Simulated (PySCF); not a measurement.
C2H4BFO2. Atoms are numbered in the order given.

```xyz
10

F     -1.6289     1.1342    -0.7698
B     -0.6272     0.4166    -0.3002
C     -0.5988    -1.0840     0.1864
O      0.6835    -1.1357     0.8010
C      1.4685    -0.1192     0.2679
O      0.6189     0.9222    -0.1782
H     -0.6849    -1.8066    -0.6517
H     -1.3675    -1.3530     0.9269
H      2.1463     0.2621     1.0476
H      2.0645    -0.4669    -0.6011
```

The structure is a stationary point at PBE0-D3(BJ)/def2-SVP. This is a generated structure with no PubChem entry under its InChIKey; it may be hypothetical. The values are those of a single conformer.

Calculation: PBE/def2-TZVP run with PySCF.

ESP charges are fitted to the potential on shells at 1.4 to 2.0 van der Waals radii. Atomic charges (e):

```csv
atom,meta-Löwdin,ESP fit,IAO,Löwdin,Mulliken
F1,-0.26,-0.30,-0.28,0.37,-0.21
B2,0.49,0.65,0.58,-0.90,0.33
C3,-0.17,-0.18,-0.26,-0.26,-0.17
O4,-0.37,-0.29,-0.38,0.21,-0.25
C5,0.18,0.11,0.13,-0.35,0.10
O6,-0.35,-0.37,-0.38,0.40,-0.22
H7,0.12,0.09,0.15,0.15,0.10
H8,0.14,0.10,0.17,0.15,0.13
H9,0.13,0.11,0.16,0.12,0.11
H10,0.09,0.08,0.12,0.11,0.08
```

Task: Give the Mayer and Wiberg (Löwdin basis) orders of the bonds. (Estimate from the structure and the level; the computed values follow.)

Result: 
```tsv
bond	Mayer	Wiberg
F1–B2	1.24	2.11
B2–C3	1.03	1.19
C3–O4	0.98	1.40
O4–C5	1.08	1.55
B2–O6	1.33	1.85
C5–O6	1.01	1.36
C3–H7	0.92	0.83
C3–H8	0.94	0.85
C5–H9	0.95	0.90
C5–H10	0.94	0.89
```
